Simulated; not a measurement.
One start relaxed at several levels (unnamed code in def2-TZVP; the program runs unrestricted): Al(Me)2, multiplicity 2.

```xyz
9

Al     0.5945    -0.0644     0.6970
C      1.4349     0.1770    -1.1635
H      2.1205    -0.6093    -1.3775
H      1.9186     1.1272    -1.1847
H      0.6758     0.1804    -1.8946
C     -1.3812    -0.1676     1.1719
H     -1.8739    -1.0657     0.7152
H     -1.9504     0.6761     0.8072
H     -1.5388    -0.2537     2.2290
```
Charge 0, spin multiplicity 2.

Bonds are judged by distance (1.2 times the sum of covalent radii, 1.32 for bridging hydrogen, 1.5 where pieces are held stiffly; atoms across a flat four-ring of two O, N, S or halogen bridges, and doubly bridged s-block atoms, are not joined).

The multiplicity alone is fixed; the levels may sit in different spatial states.

| level | first stationary point | lowering from it (kcal/mol) | final structure | point group | Al–C bonds (Å) | C–H bonds (Å) | lowest mode (cm⁻¹) | rough cost (core-s, shared machine) |
|---|---|---|---|---|---|---|---|---|
| PBE | minimum | 0.0 | same bonds, bent, 118° | C2v | 1.985 | 1.098 to 1.104 | 35 | 200 |
| r2SCAN | minimum | 0.0 | same bonds, bent, 117° | C2v | 1.970 | 1.091 to 1.097 | 45 | 300 |
| B3LYP (VWN5) | minimum | 0.0 | same bonds, bent, 118° | C2v | 1.981 | 1.091 to 1.096 | 44 | 400 |
| PBE0 | minimum | 0.0 | same bonds, bent, 118° | C2v | 1.971 | 1.091 to 1.097 | 47 | 300 |

No other multiplicity that converged ends lower. At the end point <S²> = 0.75.
